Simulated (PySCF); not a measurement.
Al(H)(Me)2(PH3) (C₂H₁₀AlP), SMILES P.[AlH]([CH3])[CH3] (of its parts, which are bonded in the computed structure), neutral, multiplicity 1. Atoms are numbered in the order given.

```xyz
14

Al     0.7602     0.5231     0.0000
H      0.5266     2.1087     0.0000
C      1.2629    -0.3445     1.7076
H      0.7119     0.0547     2.5769
H      2.3356    -0.1739     1.9144
H      1.1186    -1.4392     1.6908
C      1.2629    -0.3445    -1.7076
H      2.3356    -0.1739    -1.9144
H      0.7119     0.0547    -2.5769
H      1.1186    -1.4392    -1.6908
P     -1.7702    -0.0668     0.0000
H     -2.5825     0.3847     1.0724
H     -2.1787    -1.4267     0.0000
H     -2.5825     0.3847    -1.0724
```

Geometry optimised at B3LYP-D3(BJ)/def2-SVP.

Two levels are set side by side: PBE/pcSseg-1 (PySCF) and B3LYP/pcSseg-1 (PySCF). GIAO shifts against PH3 (³¹P), TMS (¹H), TMS (¹³C) at the same level; non-relativistic, no solvent, atoms listed together averaged. Differences are taken from unrounded values.

```csv
quantity,B3LYP
δ(¹H) of H2 (ppm),4.48
"δ(¹³C) of C3, C7 (ppm)",-9.7
δ(³¹P) of P11 (ppm),57.8
```

**Question.** What does PBE give, and how far is it from B3LYP? (Estimate from the structure and the level; the computed values follow.)

**Answer.** 
| quantity | PBE | PBE minus B3LYP |
|---|---|---|
| δ(¹H) of H2 (ppm) | 4.76 | 0.27 |
| δ(¹³C) of C3, C7 (ppm) | -9.9 | -0.2 |
| δ(³¹P) of P11 (ppm) | 58.0 | 0.2 |

Rough cost on one machine, each run with all the roots and properties that it gave: B3LYP against PBE within a factor of 2.
